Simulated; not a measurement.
A CCSD(T) single point on CH8O2Si2, SMILES `C[SiH](O)[SiH2]O`.

```yaml
crystal:
  periodic: [false, false, false]
  atoms:
    - {symbol: C, position_ang: [0.462739, 1.608226, 1.016446]}
    - {symbol: Si, position_ang: [-0.747278, 0.410026, 0.269972]}
    - {symbol: O, position_ang: [-1.657540, -0.188308, 1.521868]}
    - {symbol: Si, position_ang: [0.346433, -1.350527, -0.840039]}
    - {symbol: O, position_ang: [1.141421, -0.681184, -2.132240]}
    - {symbol: H, position_ang: [1.106274, 2.027363, 0.238719]}
    - {symbol: H, position_ang: [-0.062272, 2.429308, 1.510281]}
    - {symbol: H, position_ang: [1.096192, 1.110288, 1.753820]}
    - {symbol: H, position_ang: [-1.623686, 1.113819, -0.716081]}
    - {symbol: H, position_ang: [-2.392642, -0.760219, 1.298437]}
    - {symbol: H, position_ang: [-0.627382, -2.393231, -1.293764]}
    - {symbol: H, position_ang: [1.305180, -2.057565, 0.063695]}
    - {symbol: H, position_ang: [1.652571, -1.267976, -2.691112]}
basis:
  gaussian: {orbitals: def2-TZVPP}
correlation: {method: ccsd_t}
```

```sh
$ dft run in.yaml --threads 2 --pin off --events-out ev --progress --plain --max-ram 31744MiB --backend cuda --devices 0, --max-vram 18GiB
```

Output of the program, abridged:

```
Functional definition: HF
1685 factors; integrals over basis functions are off by at most 7.2e-4 eV
mean field evaluation 1: about -20955.6105 eV, gradient 5.3e1 eV
mean field evaluation 2: about -20955.9012 eV, gradient 5.4e1 eV
mean field evaluation 4: about -20961.6140 eV, gradient 4.3e0 eV
mean field evaluation 8: about -20961.7003 eV, gradient 2.5e-1 eV
mean field evaluation 16: about -20961.7007 eV, gradient 1.3e-6 eV
mean field -20961.70065795 eV, -770.3282908288 hartree, gradient 1.3e-6 eV, S^2 0.000000; 0 other end points of the search recorded, 0 dependent functions left out
13 core orbitals not correlated: weight in the atoms' cores, before any rotation towards them, 1.000 or more for the frozen orbitals, at most 0.000 for the correlated occupied ones
reference -20961.70065795 eV, -770.3282908288 hartree; 16, 16 occupied and 260, 260 virtual orbitals, 1685 factors
second order -24.67392399 eV of doubles, -0.00000000 eV of singles
cycle   1  -25.29444706 eV  change   -6.2e-1 eV  update   1.1e-1
cycle   2  -25.90009664 eV  change   -6.1e-1 eV  update   3.1e-2
cycle   3  -26.02795414 eV  change   -1.3e-1 eV  update   1.5e-2
cycle   4  -26.01551150 eV  change    1.2e-2 eV  update   3.3e-3
cycle   5  -26.01467746 eV  change    8.3e-4 eV  update   1.5e-3
cycle   6  -26.01516993 eV  change   -4.9e-4 eV  update   4.2e-4
cycle   7  -26.01492043 eV  change    2.5e-4 eV  update   1.8e-4
cycle   8  -26.01486548 eV  change    5.5e-5 eV  update   6.1e-5
cycle   9  -26.01488800 eV  change   -2.3e-5 eV  update   2.8e-5
perturbative correction -0.91946915 eV, -0.0337898679 hartree
Total energy: -20988.63501509 eV, -771.3181101969 hartree
```

Hardware: 2 threads of an AMD EPYC 7R13 on a shared host and a share of an NVIDIA H100 80 GB. Wall time 3.2 s, peak host memory 0.84 GiB.

MP2 recovers 91.6 % of the CCSD(T) correlation energy and the triples give 3.4 %; T1 = 0.0115.
